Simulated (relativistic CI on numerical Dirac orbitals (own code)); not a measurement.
# Radial parameters of Fm65+

These numbers are calculated, not measured: Dirac-Coulomb-Breit CI, orbitals from a KLI potential per configuration, model QED, unscaled Slater integrals (own radial code, finite nucleus).

Slater integrals F^k, G^k are unscaled and averaged over j, outside the closed core [Ar] 3d10; ζ comes from projecting the Hamiltonian with its Breit term on Σ l·s of the shell.

- 4s2 4p5: ζ(4p) = 2.6045e+06 cm⁻¹; <r>(4p) = 0.2676, <r^2>(4p) = 0.08156 (bohr units).
- 4s2 4p4 4d: F^2(4p,4p) = 372690, ζ(4p) = 2.6067e+06, F^2(4p,4d) = 369100, G^1(4p,4d) = 450720, G^3(4p,4d) = 289730, ζ(4d) = 304940 cm⁻¹; <r>(4p) = 0.2676, <r^2>(4p) = 0.08157, <r>(4d) = 0.2669, <r^2>(4d) = 0.08165 (bohr units).
- 4s2 4p4 4f: F^2(4p,4p) = 372540, ζ(4p) = 2.6017e+06, F^2(4p,4f) = 379340, G^2(4p,4f) = 279590, G^4(4p,4f) = 210430, ζ(4f) = 66633 cm⁻¹; <r>(4p) = 0.2677, <r^2>(4p) = 0.08165, <r>(4f) = 0.2426, <r^2>(4f) = 0.06615 (bohr units).

Averages of the first 10 configurations, taken without configuration mixing, which lowers the lowest level and can move excited configurations by several eV; other configurations of the list can lie among them:

```json
{"Configuration": "4s2 4p5", "Parity": "odd", "States": "6", "Average energy above the lowest level (eV)": "162.8"}
{"Configuration": "4s2 4p4 4d", "Parity": "even", "States": "150", "Average energy above the lowest level (eV)": "639.0"}
{"Configuration": "4s 4p6", "Parity": "even", "States": "2", "Average energy above the lowest level (eV)": "684.5"}
{"Configuration": "4s2 4p4 4f", "Parity": "odd", "States": "210", "Average energy above the lowest level (eV)": "985.8"}
{"Configuration": "4s 4p5 4d", "Parity": "odd", "States": "120", "Average energy above the lowest level (eV)": "1153.4"}
{"Configuration": "4s 4p5 4f", "Parity": "even", "States": "168", "Average energy above the lowest level (eV)": "1500.4"}
{"Configuration": "4s2 4p3 4d 4f", "Parity": "even", "States": "2800", "Average energy above the lowest level (eV)": "1463.2"}
{"Configuration": "4s 4p4 4d2", "Parity": "even", "States": "1350", "Average energy above the lowest level (eV)": "1627.3"}
{"Configuration": "4p6 4d", "Parity": "even", "States": "10", "Average energy above the lowest level (eV)": "1684.7"}
{"Configuration": "4p6 4f", "Parity": "odd", "States": "14", "Average energy above the lowest level (eV)": "2031.9"}
```

The calculation behind this took 1.2 s on one thread of Intel Xeon 6975P-C (Granite Rapids). The host was shared with other jobs.
